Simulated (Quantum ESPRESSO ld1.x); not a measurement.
Results of a calculation; reference values are marked as such.
Md32+, configuration [Xe] 4f14 5d1 (the NIST ground configuration). Code: ld1.x of Quantum ESPRESSO 7.5. Model: Dirac Kohn-Sham, relativistic LDA (MacDonald-Vosko exchange, VWN5 correlation), spin-unpolarised, spherical densities, point nucleus; open shells fill j = l - 1/2 first.

Spin-orbit splittings of the eigenvalues, e(l+1/2) - e(l-1/2), with zeta = 2 splitting/(2l+1) and mean radii in bohr:

| shell | occ. | splitting (eV) | zeta (eV) | <r> j=l-1/2 | <r> j=l+1/2 |
|---|---|---|---|---|---|
| 2p | 6 | ? | ? | 0.03899 | 0.05047 |
| 3p | 6 | 1437 | 958.1 | 0.1192 | 0.1396 |
| 3d | 10 | 275.8 | 110.3 | 0.1196 | 0.1254 |
| 4p | 6 | 399.3 | 266.2 | 0.2702 | 0.3081 |
| 4d | 10 | 71.64 | 28.66 | 0.3001 | 0.3107 |
| 4f | 14 | 20.56 | 5.875 | 0.2900 | 0.2949 |
| 5p | 6 | 125.9 | 83.91 | 0.5365 | 0.5946 |
| 5d | 1 | 22.38 | 8.950 | 0.6141 | 0.6292 |
| 6p | 0 | 55.51 | 37.01 | 0.9065 | 0.9811 |

Estimate the 2p splitting.

Answer. 6063 eV (zeta = 4042 eV).

The run behind this took 0.82 s of wall time on one thread of Intel Xeon at 2.6 GHz. The host was shared with other jobs.
